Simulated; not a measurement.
Cost and result for the atomization energy of `C[O][GeH]([OH])[F]` (10 atoms, 9 bonds).

```xyz
10

C     0.0225    0.1938    1.6369
O    -0.5423   -0.3506    0.4592
Ge    0.3000   -0.2285   -1.0741
O    -0.8435   -0.6653   -2.3193
F     0.7400    1.4421   -1.2383
H     0.2257    1.2640    1.5322
H    -0.6992    0.0519    2.4431
H     0.9523   -0.3161    1.9158
H     1.5729   -1.0547   -1.2162
H    -1.7286   -0.3365   -2.1393
```

The species carries charge 0 and has multiplicity 1. Correlated methods include outer-core shells of Ge, which these sets cover unevenly. Scalar relativity is left out up to krypton. The geometry is a stationary point of PBE0-D4/def2-TZVP. It is one conformer, not always the lowest. Program: an electronic-structure code. Hardware: A = 2 threads of an AMD EPYC 7R13 on a shared host; B = 2 threads of an AMD EPYC 7R13 on a shared host and a share of an NVIDIA H100 80 GB. Times are those of one run each, without the atoms' runs, and a repeat can differ threefold. Electronic energies, without spin–orbit coupling; frozen cores. CCSD(T)/CBS adds CCSD(T) − MP2 in def2-TZVPP to the MP2 limit, and its time is that of the two runs behind it. T1 = 0.012. With those shells the extrapolation isn't a true limit. B3LYP takes the VWN-RPA correlation (the form of Gaussian; ORCA's B3LYP/G).

CCSD(T)/CBS is a level of theory with its own doubt, some kJ/mol a heavy atom from the limit and from the frozen cores, so smaller differences don't rank the functionals.

```
                                 level  functions  wall time  atomization (kJ/mol)  difference from CCSD(T)/CBS  per bond
   PBE-D4/def2-TZVPP (with forces) [A]        242      3.3 s                3713.3                         36.4       4.0
                PBE0-D4/def2-TZVPP [A]        242      4.4 s                3617.4                        -59.5      -6.6
r2SCAN-D4/def2-TZVPP (with forces) [A]        242        6 s                3661.4                        -15.5      -1.7
 B3LYP-D4/def2-TZVPP (with forces) [A]        242      6.5 s                3627.7                        -49.2      -5.5
                 B2PLYP/def2-TZVPP [A]        242        7 s                3615.6                        -61.3      -6.8
                    MP2/def2-QZVPP [B]        467      7.5 s                3730.8                         53.9       6.0
                ωB97X-V/def2-TZVPP [A]        242      9.5 s                3667.5                         -9.4      -1.0
                CCSD(T)/def2-TZVPP [B]        242      9.5 s                3583.9                        -93.0     -10.3
  ωB97M-V/def2-TZVPP (with forces) [A]        242       14 s                3649.8                        -27.1      -3.0
                     CCSD(T)/CBS(def2)          –       17 s                3676.9                          0.0       0.0
```

In def2-TZVPP, CCSD(T) changes the Hartree–Fock value by +1026.1 kJ/mol (the triples alone add +60.6 kJ/mol) and MP2 changes it by +1117.3 kJ/mol; breaking electron pairs costs correlation energy, which Hartree–Fock lacks. The D4 term adds +27.7 kJ/mol with B3LYP and +14.5 kJ/mol with PBE0; it sums over pairs of atoms, weighted by their polarisabilities, and B3LYP, whose exchange is more repulsive, gets the larger term. From PBE to PBE0 (25 % exact exchange), in def2-TZVPP and without D4, the atomization energy moves by −93.2 kJ/mol: exact exchange takes away binding that semilocal exchange gives to molecules.

For some Ge, Se and Sn compounds the MP2-based and the directly extrapolated limit differ by 10 to 25 kJ/mol.
